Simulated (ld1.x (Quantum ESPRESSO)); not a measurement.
Pseudopotential generation for Ga (Z = 31): TM, PBE, scalar-relativistic.

Ga, norm-conserving Troullier–Martins (Kleinman–Bylander form), made with ld1.x (Quantum ESPRESSO) 7.5 (PBE, scalar-relativistic). Core [Ne], reference 3s2 3p6 3d10 4s2 4p0.75 (charge +0.25). Waves: 3p (bound): rc 0.85 bohr; 3d (bound): rc 1.25 bohr; 3s (bound): rc 0.80 bohr. Local part: the s channel. Core correction: none.

Occupied shells without a wave of their own: 4p, 4s. They enter only through the test configuration that unscreens the potential.

All-electron outer shells of the reference configuration (PBE, scalar-relativistic, ld1.x):

```
shell  level (eV)  outermost node (bohr)  outermost maximum (bohr)
   2s    -1264.16                   0.07                      0.18
   2p    -1100.67                      –                      0.15
   3s     -149.96                   0.27                      0.56
   3p     -100.69                   0.24                      0.56
   3d      -20.99                      –                      0.53
   4s      -10.62                   0.81                      1.87
   4p       -4.04                   0.87                      2.47
```

Calculated quality:

```
Cutoffs needed           : 260 Ry and over 300 Ry (the cutoffs (Ry, on a coarse ladder) from which the occupation-weighted sum of valence levels, in a spherical-Bessel basis at the reference potential, stays within 10 and 1 mRy of its value at 400 Ry)
Ghost test               : no extra level below or beside the all-electron valence levels (p, d, s, f tested) (spherical-Bessel basis up to 400 Ry, 20 bohr box)
Largest excitation error : -1454 meV (all-electron minus pseudo) for 3s2 3p6 3d9 4s0 4p0, out of 7 test configurations
```

The potential misses its own reference levels by up to 0.3 eV.

Generation and tests took about 2.9 s on one core of a shared server CPU.
